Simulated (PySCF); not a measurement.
Compound: C5H8BBr.
InChI=1S/C5H8BBr/c1-3-4-5-6(2)7/h1H,4-5H2,2H3

Torsions of this conformer, `[CH:1]#[C:2][CH2:3][CH2:4][B:5]([CH3:6])[Br:7]`: C2–C3–C4–B5 65°, C3–C4–B5–C6 10°.

The closed-shell ground state was solved at several levels (PySCF, density fitting, gas phase). The structure is a single GFN2-xTB conformer in the gas phase; no vibrational or solvent corrections. The calculation is non-relativistic and has no spin–orbit coupling, an omission that weighs most on bromine.

| level | basis functions | total energy (Eh) | HOMO (eV) | LUMO (eV) | gap (eV) | dipole (D) |
| --- | --- | --- | --- | --- | --- | --- |
| PBE0/pcSseg-1 | 183 | -2793.4539 | -7.79 | -1.00 | 6.79 | 1.32 |
| B3LYP/pcJ-1 (pcSseg-1 on Br) | 283 | -2794.1140 | -7.52 | -1.15 | 6.37 | 1.24 |

Task: Estimate the row for wB97X-D/def2-SVPD, a basis of 225 functions; the other rows only guide the guess.

Result: Total energy -2793.8561 Eh, HOMO -9.68 eV, LUMO 0.81 eV, gap 10.49 eV, dipole 1.46 D.

Task: Over all these levels, which gives the widest orbital gap and which the narrowest?

Result: wB97X-D/def2-SVPD (range-separated hybrid) has the widest, 10.49 eV, and B3LYP/pcJ-1 (pcSseg-1 on Br) (global hybrid, 20 % exact exchange) the narrowest, 6.37 eV. Functional and basis both differ between the two, so the spread mixes both effects.

Task: How far do the dipole and the HOMO energy spread over the levels?

Result: The dipole runs from 1.24 to 1.46 D (mean 1.34 D) and the HOMO from -9.68 to -7.52 eV.

Note: wB97X-D ran without an empirical dispersion term, which enters the total energy and its gradient alone.

Timing: 3 timed runs behind this (inputs of 15 atoms) took 30 s to 2.7 min of wall time each, on one thread of Arm Neoverse N1 or Arm Neoverse V1. Of these: PBE0/pcSseg-1 NMR shielding, 30 s; TDDFT wB97X-D/def2-SVPD, 98 s. Each time covers all that its run computed. The hosts were shared with other jobs.
